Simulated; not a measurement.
Species: Lu III. Configuration: [Kr] 4d10 4f14 5s1 5p6 6s1 7s1 (not the ground configuration).

Calculated with a radial shooting solver on a logarithmic mesh with Libxc functionals: non-relativistic Kohn-Sham, BP86, spin-polarised, spherical densities, point nucleus; open shells are filled with parallel spins first (spin-orbit coupling, left out, can overturn this in heavy ions); relativity is left out, which matters for an element this heavy.

Energy parts (eV):
part                      energy
total                 -376992.36
kinetic                376888.59
electron-nucleus      -895825.84
Hartree                149758.96
exchange-correlation    -7814.07

Orbitals (lengths in bohr, moments of r in powers of bohr; <r^-3> diverges for s and p1/2; r(90%) holds 90 % of the orbital's charge):
| orbital | occ. | eigenvalue (eV) | <r^-3> | r(90%) | <r^2> |
|---|---|---|---|---|---|
| 1s up | 1 | -58502.17 | - | 0.0379 | 0.0006088 |
| 1s down | 1 | -58502.05 | - | 0.0379 | 0.0006088 |
| 2s up | 1 | -9543.298 | - | 0.139 | 0.009569 |
| 2s down | 1 | -9543.219 | - | 0.139 | 0.009569 |
| 2p up | 3 | -9130.445 | 12450 | 0.124 | 0.007087 |
| 2p down | 3 | -9130.362 | 12450 | 0.124 | 0.007087 |
| 3s up | 1 | -2165.480 | - | 0.336 | 0.06051 |
| 3s down | 1 | -2165.415 | - | 0.336 | 0.06051 |
| 3p up | 3 | -1976.184 | 2628 | 0.328 | 0.05614 |
| 3p down | 3 | -1976.114 | 2628 | 0.328 | 0.05614 |
| 3d up | 5 | -1623.288 | 459.8 | 0.300 | 0.04396 |
| 3d down | 5 | -1623.217 | 459.8 | 0.300 | 0.04396 |
| 4s up | 1 | -440.3497 | - | 0.743 | 0.3021 |
| 4s down | 1 | -440.2011 | - | 0.743 | 0.3020 |
| 4p up | 3 | -362.8681 | 586.0 | 0.766 | 0.3157 |
| 4p down | 3 | -362.7066 | 586.2 | 0.766 | 0.3154 |
| 4d up | 5 | -222.6069 | 87.40 | 0.827 | 0.3513 |
| 4d down | 5 | -222.4059 | 87.49 | 0.826 | 0.3507 |
| 5s up | 1 | -78.7105 | - | 1.80 | 1.763 |
| 5s down | 0 | -77.5758 | - | 1.80 | 1.763 |
| 5p up | 3 | -57.1957 | 79.75 | 2.02 | 2.180 |
| 5p down | 3 | -56.0593 | 79.77 | 2.02 | 2.177 |
| 4f up | 7 | -44.0121 | 14.83 | 1.15 | 0.5966 |
| 4f down | 7 | -43.6175 | 14.94 | 1.15 | 0.5885 |
| 6s up | 1 | -21.2363 | - | 4.25 | 9.955 |
| 6s down | 0 | -19.9818 | - | 4.32 | 10.22 |
| 6p up | 0 | -16.1299 | 13.00 | 5.01 | 13.59 |
| 7s up | 1 | -9.4029 | - | 8.14 | 38.53 |

The highest occupied level is 7s up at -9.403 eV. The configuration is held as typed, so some empty levels lie below it. Summed over all electrons, <r^2> = 78.59 bohr^2, which gives a Langevin (diamagnetic) susceptibility term of -62.2 x 10^-6 cm^3/mol. Virial ratio -V/T = 2.00028. The electron density at the nucleus is 2.558e+05 e/bohr^3. The density falls to 0.001 e/bohr^3 at r = 4.23 bohr.

Timing: the run behind this took 0.34 s of wall time on one thread (processor not recorded).
